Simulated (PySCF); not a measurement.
[WO3(CN)]− at several levels of theory

Computed with PySCF 2.14.0 (density fitting, no spin-orbit coupling) at the geometry relaxed with r2SCAN:

```xyz
6
[WO3(CN)]− (singlet)
W     0.0000   -0.0360   -0.2451
O     1.4409    0.1698   -1.2183
O     0.0000    1.0713    1.1119
O    -1.4409    0.1698   -1.2183
C     0.0000   -2.0470    0.5332
N     0.0000   -3.1378    0.9546
```

| level | basis | state | HOMO (eV) | gap (eV) | charge on W1 (e) | dipole about the centre of mass (D) | largest force component (eV/Å) |
| --- | --- | --- | --- | --- | --- | --- | --- |
| r2SCAN | W def2-SVP with ECP60, O def2-SVP, C def2-SVP, N def2-SVP | singlet | -2.51 | 4.43 | 0.98 | 0.99 | 0.02 |
| r2SCAN | W def2-TZVP with ECP60, O def2-TZVP, C def2-TZVP, N def2-TZVP | singlet | -2.68 | 4.37 | 1.32 | 1.19 | 0.92 |
| r2SCAN | W x2c-SVPall, O x2c-SVPall, C x2c-SVPall, N x2c-SVPall | singlet | -2.65 | 4.30 | 0.83 | 1.04 | 0.80 |

Charges are Mulliken's, which hang on the basis. The relaxation used the grid (50, 194), these runs (75, 302) or, all-electron (x2c bases, spin-free X2C Hamiltonian), (99, 590).

(1) Order these levels, in the first row's basis, by the HOMO–LUMO gap they give here, smallest first.
A. PBE0
B. HF
C. wB97X
D. TPSSh

(2) And their other results?

No frequency check is given that shows the relaxed geometry to be a minimum.

Answers

(1) D (5.12 eV), A (6.40 eV), C (10.91 eV), B (13.79 eV).

(2) 
```csv
level,state,HOMO (eV),gap (eV),charge on W1 (e),dipole about the centre of mass (D),largest force component (eV/Å)
HF,singlet,-7.95,13.79,1.56,0.28,4.32
wB97X,singlet,-6.16,10.91,0.99,0.78,1.33
PBE0,singlet,-3.76,6.40,0.99,0.85,0.70
TPSSh,singlet,-2.85,5.12,0.99,0.95,0.12
```

Cost: 7 timed runs behind this (inputs of 6 atoms) took 1.6 to 26 s of wall time each (median 4.3 s), on 2 threads of AMD EPYC 9R45 (Zen 5). The hosts were shared with other jobs, which can slow a run.
